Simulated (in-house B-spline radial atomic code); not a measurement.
Orbital energies and mean radii along the 29-electron series, configuration [Ar] 3d10 4s1. The effective charge is n√(-2ε), a non-relativistic measure. Computed with a radial B-spline atomic code at the basis-set limit: Dirac-Hartree-Fock, average of the configuration, finite nuclei.

```json
{"ion": "Er39+", "Z": "68", "energy of 3d5/2 (Eh)": "-113.78", "mean radius of 3d5/2 (bohr)": "0.19932", "energy of 3d3/2 (Eh)": "-115.43", "mean radius of 3d3/2 (bohr)": "0.19543", "effective charge of 3d5/2": "45.255"}
{"ion": "Tm40+", "Z": "69", "energy of 3d5/2 (Eh)": "?", "mean radius of 3d5/2 (bohr)": "?", "energy of 3d3/2 (Eh)": "?", "mean radius of 3d3/2 (bohr)": "?", "effective charge of 3d5/2": "?"}
{"ion": "Yb41+", "Z": "70", "energy of 3d5/2 (Eh)": "-124.19", "mean radius of 3d5/2 (bohr)": "0.19186", "energy of 3d3/2 (Eh)": "-126.1", "mean radius of 3d3/2 (bohr)": "0.18788", "effective charge of 3d5/2": "47.281"}
{"ion": "Lu42+", "Z": "71", "energy of 3d5/2 (Eh)": "-129.57", "mean radius of 3d5/2 (bohr)": "0.18834", "energy of 3d3/2 (Eh)": "-131.61", "mean radius of 3d3/2 (bohr)": "0.18432", "effective charge of 3d5/2": "48.293"}
{"ion": "Hf43+", "Z": "72", "energy of 3d5/2 (Eh)": "-135.06", "mean radius of 3d5/2 (bohr)": "0.18494", "energy of 3d3/2 (Eh)": "-137.24", "mean radius of 3d3/2 (bohr)": "0.18088", "effective charge of 3d5/2": "49.305"}
{"ion": "Ta44+", "Z": "73", "energy of 3d5/2 (Eh)": "-140.66", "mean radius of 3d5/2 (bohr)": "0.18166", "energy of 3d3/2 (Eh)": "-142.99", "mean radius of 3d3/2 (bohr)": "0.17756", "effective charge of 3d5/2": "50.317"}
{"ion": "W45+", "Z": "74", "energy of 3d5/2 (Eh)": "-146.37", "mean radius of 3d5/2 (bohr)": "0.1785", "energy of 3d3/2 (Eh)": "-148.86", "mean radius of 3d3/2 (bohr)": "0.17435", "effective charge of 3d5/2": "51.328"}
{"ion": "Re46+", "Z": "75", "energy of 3d5/2 (Eh)": "-152.19", "mean radius of 3d5/2 (bohr)": "0.17544", "energy of 3d3/2 (Eh)": "-154.85", "mean radius of 3d3/2 (bohr)": "0.17125", "effective charge of 3d5/2": "52.339"}
{"ion": "Os47+", "Z": "76", "energy of 3d5/2 (Eh)": "-158.12", "mean radius of 3d5/2 (bohr)": "0.17249", "energy of 3d3/2 (Eh)": "-160.96", "mean radius of 3d3/2 (bohr)": "0.16825", "effective charge of 3d5/2": "53.35"}
{"ion": "Ir48+", "Z": "77", "energy of 3d5/2 (Eh)": "?", "mean radius of 3d5/2 (bohr)": "?", "energy of 3d3/2 (Eh)": "?", "mean radius of 3d3/2 (bohr)": "?", "effective charge of 3d5/2": "?"}
{"ion": "Pt49+", "Z": "78", "energy of 3d5/2 (Eh)": "-170.32", "mean radius of 3d5/2 (bohr)": "0.16687", "energy of 3d3/2 (Eh)": "-173.54", "mean radius of 3d3/2 (bohr)": "0.16254", "effective charge of 3d5/2": "55.37"}
{"ion": "Au50+", "Z": "79", "energy of 3d5/2 (Eh)": "-176.59", "mean radius of 3d5/2 (bohr)": "0.16419", "energy of 3d3/2 (Eh)": "-180.02", "mean radius of 3d3/2 (bohr)": "0.15982", "effective charge of 3d5/2": "56.379"}
{"ion": "Hg51+", "Z": "80", "energy of 3d5/2 (Eh)": "-182.97", "mean radius of 3d5/2 (bohr)": "0.1616", "energy of 3d3/2 (Eh)": "-186.61", "mean radius of 3d3/2 (bohr)": "0.15718", "effective charge of 3d5/2": "57.389"}
{"ion": "Tl52+", "Z": "81", "energy of 3d5/2 (Eh)": "-189.46", "mean radius of 3d5/2 (bohr)": "0.15908", "energy of 3d3/2 (Eh)": "-193.32", "mean radius of 3d3/2 (bohr)": "0.15462", "effective charge of 3d5/2": "58.398"}
{"ion": "Pb53+", "Z": "82", "energy of 3d5/2 (Eh)": "-196.07", "mean radius of 3d5/2 (bohr)": "0.15664", "energy of 3d3/2 (Eh)": "-200.16", "mean radius of 3d3/2 (bohr)": "0.15214", "effective charge of 3d5/2": "59.407"}
{"ion": "Bi54+", "Z": "83", "energy of 3d5/2 (Eh)": "-202.78", "mean radius of 3d5/2 (bohr)": "0.15428", "energy of 3d3/2 (Eh)": "-207.12", "mean radius of 3d3/2 (bohr)": "0.14972", "effective charge of 3d5/2": "60.416"}
{"ion": "Po55+", "Z": "84", "energy of 3d5/2 (Eh)": "-209.61", "mean radius of 3d5/2 (bohr)": "0.15198", "energy of 3d3/2 (Eh)": "-214.2", "mean radius of 3d3/2 (bohr)": "0.14738", "effective charge of 3d5/2": "61.425"}
{"ion": "At56+", "Z": "85", "energy of 3d5/2 (Eh)": "?", "mean radius of 3d5/2 (bohr)": "?", "energy of 3d3/2 (Eh)": "?", "mean radius of 3d3/2 (bohr)": "?", "effective charge of 3d5/2": "?"}
{"ion": "Rn57+", "Z": "86", "energy of 3d5/2 (Eh)": "-223.6", "mean radius of 3d5/2 (bohr)": "0.14759", "energy of 3d3/2 (Eh)": "-228.74", "mean radius of 3d3/2 (bohr)": "0.14289", "effective charge of 3d5/2": "63.442"}
{"ion": "Fr58+", "Z": "87", "energy of 3d5/2 (Eh)": "-230.77", "mean radius of 3d5/2 (bohr)": "0.14548", "energy of 3d3/2 (Eh)": "-236.19", "mean radius of 3d3/2 (bohr)": "0.14074", "effective charge of 3d5/2": "64.45"}
{"ion": "Ra59+", "Z": "88", "energy of 3d5/2 (Eh)": "-238.04", "mean radius of 3d5/2 (bohr)": "0.14343", "energy of 3d3/2 (Eh)": "-243.77", "mean radius of 3d3/2 (bohr)": "0.13864", "effective charge of 3d5/2": "65.458"}
{"ion": "Ac60+", "Z": "89", "energy of 3d5/2 (Eh)": "-245.43", "mean radius of 3d5/2 (bohr)": "0.14144", "energy of 3d3/2 (Eh)": "-251.47", "mean radius of 3d3/2 (bohr)": "0.1366", "effective charge of 3d5/2": "66.466"}
```

Fill in the row of Tm40+.

energy of 3d5/2 (Eh): -118.93; mean radius of 3d5/2 (bohr): 0.19552; energy of 3d3/2 (Eh): -120.7; mean radius of 3d3/2 (bohr): 0.19158; effective charge of 3d5/2: 46.268.

Fill in the row of Ir48+.

energy of 3d5/2 (Eh): -164.17; mean radius of 3d5/2 (bohr): 0.16963; energy of 3d3/2 (Eh): -167.19; mean radius of 3d3/2 (bohr): 0.16535; effective charge of 3d5/2: 54.36.

Fill in the row of At56+.

energy of 3d5/2 (Eh): -216.55; mean radius of 3d5/2 (bohr): 0.14975; energy of 3d3/2 (Eh): -221.41; mean radius of 3d3/2 (bohr): 0.1451; effective charge of 3d5/2: 62.433.

How does the screening of 3d5/2 change?

Z less the effective charge goes from 22.75 at Z = 68 to 22.53 at Z = 89; as the effective charge is taken from the energy by the non-relativistic formula, relativistic binding enters this too.

Time and hardware: 22 timed runs behind this took 0.41 to 1 s of wall time each (median 0.62 s), on one thread (processor not recorded).
